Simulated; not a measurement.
All-electron atom: Es64+ in [Ar] 3d10 4s2 4p5.

Method: non-relativistic Kohn-Sham, TPSS, spin-polarised, spherical densities, point nucleus; open shells are filled with parallel spins first (spin-orbit coupling, left out, can overturn this in heavy ions); meta-GGA in the generalised Kohn-Sham scheme; relativity is left out, which matters for an element this heavy; computed with a radial shooting solver on a logarithmic mesh with Libxc functionals.

Energy parts (hartree):
| part | energy |
|---|---|
| total | -27061.5131 |
| kinetic | 27059.5078 |
| electron-nucleus | -58288.5545 |
| Hartree | 4498.6083 |
| exchange-correlation | -331.0746 |

Orbitals (lengths in bohr, moments of r in powers of bohr; r(max) is where P^2 peaks; r(90%) holds 90 % of the orbital's charge):
orbital,occ.,eigenvalue (hartree),r(90%),r(max),<r^2>,<1/r>
1s up,1,-4444.906,0.0271,0.01014,0.0003112,98.45
1s down,1,-4444.852,0.0271,0.01014,0.0003112,98.45
2s up,1,-899.3539,0.0973,0.05468,0.004734,23.46
2s down,1,-899.3331,0.0973,0.05468,0.004734,23.46
2p up,3,-876.9183,0.0863,0.04229,0.003469,23.50
2p down,3,-876.8757,0.0863,0.04230,0.003469,23.50
3s up,1,-330.1527,0.224,0.1456,0.02709,9.512
3s down,1,-330.1236,0.224,0.1456,0.02708,9.512
3p up,3,-319.5543,0.216,0.1361,0.02454,9.468
3p down,3,-319.5110,0.216,0.1361,0.02454,9.467
3d up,5,-300.3274,0.192,0.1056,0.01832,9.392
3d down,5,-300.2808,0.192,0.1056,0.01832,9.392
4s up,1,-166.4843,0.415,0.2951,0.09785,4.920
4s down,1,-166.2449,0.415,0.2951,0.09791,4.919
4p up,3,-161.5707,0.411,0.2891,0.09493,4.874
4p down,2,-161.3363,0.411,0.2891,0.09498,4.874

The highest occupied level is 4p down at -4390.2 eV. Spin moment in Bohr magnetons: 1. Virial ratio -V/T = 2.00007. For comparison, the ionisation energy in NIST's Atomic Spectra Database is 4537 eV (theoretical). In exact Kohn-Sham theory the highest level is minus the ionisation energy, but local and semilocal functionals leave it too shallow, through self-interaction and a potential that decays too fast; potentials with the right tail come closer. Summed over all electrons, <r^2> = 1.086 bohr^2, which gives a Langevin (diamagnetic) susceptibility term of -0.86 x 10^-6 cm^3/mol. The electron density at the nucleus is 7.034e+05 e/bohr^3. The density falls to 0.001 e/bohr^3 at r = 0.76 bohr. The spin density at the nucleus is 2.669 e/bohr^3 (1s -1.935, 2s 0.877, 3s 1.854, 4s 1.874).

Run time: the calculation behind this needed 0.14 s on one thread (processor not recorded).
